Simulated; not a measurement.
Sr3+, configuration [Ar] 3d10 4s2 4p5.

All-electron calculation, non-relativistic Kohn-Sham, r2SCAN, spin-unpolarised, spherical densities, point nucleus; meta-GGA in the generalised Kohn-Sham scheme; relativity is left out, which matters for an element this heavy. Program: a radial shooting solver on a logarithmic mesh with Libxc functionals.

Energy parts (Ry):
part                        energy
total                  -6262.30518
kinetic                 6259.14484
electron-nucleus      -14855.31469
Hartree                 2539.67776
exchange-correlation    -205.81308

Orbitals (lengths in bohr, moments of r in powers of bohr; <r^-3> diverges for s and p1/2; r(90%) holds 90 % of the orbital's charge):
orbital  occ.  eigenvalue (Ry)     <r^2>   <1/r>  <r^-3>  r(90%)
1s          2        -1152.448  0.002163   37.49       -  0.0715
2s          2        -156.5441   0.03681   8.391       -   0.273
2p          6        -142.6459   0.02829   8.361    1660   0.248
3s          2        -26.34560    0.2888   2.838       -   0.743
3p          6        -21.20617    0.2942   2.730   254.7   0.761
3d         10        -11.95954    0.2992   2.512   35.16   0.801
4s          2         -5.04067     2.074  0.9847       -    1.97
4p          5         -3.71789     2.554  0.8802   31.17    2.21

The highest occupied level is 4p at -50.584 eV. The density falls to 0.001 e/bohr^3 at r = 3.15 bohr. Virial ratio -V/T = 2.00050. Summed over all electrons, <r^2> = 22.50 bohr^2, which gives a Langevin (diamagnetic) susceptibility term of -17.8 x 10^-6 cm^3/mol. The electron density at the nucleus is 3.805e+04 e/bohr^3.

Timing: the run behind this needed 0.1 s (wall time) on one thread (processor not recorded).
